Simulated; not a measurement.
C3H9AlO, SMILES `CC(C)[O][AlH2]`. The species carries charge 0 and has multiplicity 1.

Z-matrix (Å, degrees):
```
C
C 1 1.517
H 1 1.093 2 110.9
H 1 1.091 2 110.3 3 120.4
H 1 1.094 2 110.3 3 -120.0
C 2 1.517 1 111.9 3 60.7
O 2 1.403 1 109.2 3 -174.6
H 2 1.099 1 108.1 3 -58.6
H 6 1.093 2 111.1 1 -179.7
H 6 1.093 2 110.7 1 -59.7
H 6 1.094 2 110.7 1 60.2
Al 7 1.681 2 142.1 1 -117.0
H 12 1.578 7 115.3 2 178.3
H 12 1.585 7 121.3 2 -1.9
```

(1) What are the harmonic wavenumbers in cm⁻¹ at PBE0-D4/def2-TZVP (finite differences of forces, unscaled)? (An estimate is asked.)

(2) Is this a minimum?

(3) Give the ideal-gas thermochemistry at 298.15 K and 1 bar (rigid rotor, harmonic oscillator; point group C1, symmetry number 1).

(4) And at 400, 500, 600, 800 and 1000 K?

Results:

(1) The program gave: 33, 122, 150, 241, 278, 351, 412, 477, 566, 610, 668, 793, 880, 922, 941, 1062, 1164, 1184, 1235, 1363, 1377, 1394, 1407, 1472, 1473, 1485, 1496, 1925, 1953, 3003, 3041, 3047, 3115, 3122, 3127, 3138.

(2) Yes, all 36 modes are real.

(3) Zero-point energy 293.2 kJ/mol; H(298) − E = 316.0 kJ/mol; entropy 358.8 J/(mol·K), of which translation 164.7, rotation 111.6, vibration 82.6; G(298) − E = 209.0 kJ/mol. Modes under 100 cm⁻¹ are hindered rotations or soft bends, so the harmonic entropy is rough.

(4) 
| T (K) | H − E (kJ/mol) | S (J/mol/K) | G − E (kJ/mol) |
| --- | --- | --- | --- |
| 400 | 329.5 | 397.7 | 170.4 |
| 500 | 345.4 | 433.1 | 128.9 |
| 600 | 363.6 | 466.2 | 83.9 |
| 800 | 405.4 | 526.1 | -15.5 |
| 1000 | 452.7 | 578.8 | -126.1 |

Wall times of runs on this molecule (14 atoms): PBE0-D4/def2-TZVP relaxation, 75 s; PBE0-D4/def2-TZVP vibrational analysis, 4.1 min. They ran on 4 threads of Arm Neoverse V1. The hosts were shared, so the times are rough. The program was a development build.
